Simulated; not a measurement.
The numbers below are computed, except where a source is named.
The chlorine ion Cl2+, 15 electrons, occupied as [He] 2s2 2p4 3s2 3p3 4p2 (not the ground configuration). Code: a radial shooting solver on a logarithmic mesh with Libxc functionals. Model: non-relativistic Kohn-Sham, PBE, spin-polarised, spherical densities, point nucleus; open shells are filled with parallel spins first.

Unscreened Slater integrals over Kohn-Sham orbitals (hartree). They are taken over the spin-up orbitals.

\begin{tabular}{lr}
integral & value \\ \hline
F0(4p,4p) & 0.26526 \\
F2(4p,4p) & 0.14355 \\
F0(4p,3p) & 0.33619 \\
F2(4p,3p) & 0.084954 \\
G0(4p,3p) & 0.021538 \\
G2(4p,3p) & 0.026112 \\
F0(4p,3s) & 0.33769 \\
G1(4p,3s) & 0.025488 \\
F0(4p,2p) & 0.37172 \\
F2(4p,2p) & 0.031802 \\
G0(4p,2p) & 0.011487 \\
G2(4p,2p) & 0.012537 \\
F0(3p,3p) & 0.69439 \\
F2(3p,3p) & 0.35386 \\
F0(3p,3s) & 0.70736 \\
G1(3p,3s) & 0.47365 \\
F0(3p,2p) & 0.93375 \\
F2(3p,2p) & 0.19169 \\
G0(3p,2p) & 0.076167 \\
G2(3p,2p) & 0.079447 \\
F0(3s,3s) & 0.72158 \\
F0(3s,2p) & 0.95243 \\
G1(3s,2p) & 0.081350 \\
F0(2p,2p) & 2.4023 \\
F2(2p,2p) & 1.1293 \\
\end{tabular}

Derived for the open shells (J is the average intra-shell exchange parameter used in DFT+U). 2p: J = F2/5 = 0.2259 hartree; in LS coupling 1D lies 6 F2/25 = 0.2710 hartree above 3P. 3p: J = F2/5 = 0.07077 hartree. 4p: J = F2/5 = 0.02871 hartree; in LS coupling 1D lies 6 F2/25 = 0.03445 hartree above 3P.

The run behind this took 0.09 s of wall time on one thread (processor not recorded).
